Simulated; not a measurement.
Results of a calculation; reference values are marked as such.
Bi2+, 81 electrons, occupied as [Hg] 6p1. Code: a radial shooting solver on a logarithmic mesh with Libxc functionals. Model: Dirac Kohn-Sham, RPBE, spin-unpolarised, spherical densities, point nucleus; open shells fill j = l - 1/2 first.

Normalised radial functions P(r) = r R(r) (large component), r in bohr:

r,6p1/2
0.002767,0.0127
0.00375,0.0179
0.005082,0.0254
0.006887,0.0360
0.009334,0.0505
0.01265,0.0692
0.01714,0.0902
0.02324,0.1085
0.03149,0.1130
0.04268,0.0878
0.05784,0.0204
0.07902,-0.0813
0.1071,-0.1553
0.1451,-0.1193
0.1967,0.0498
0.2666,0.2149
0.3613,0.1605
0.4896,-0.1269
0.6636,-0.3518
0.8994,-0.2189
1.219,0.2173
1.652,0.6215
2.239,0.7321
3.034,0.5447
4.112,0.2687
5.573,0.0778
7.553,0.0112

6p1/2: eigenvalue -20.764 eV, 4 radial nodes at r = 0.0619, 0.182, 0.434, 1.06 bohr, <r> = 2.45 bohr, 90 % of the charge inside 3.59 bohr.

The run behind this needed 0.21 s of wall time on one thread (processor not recorded).
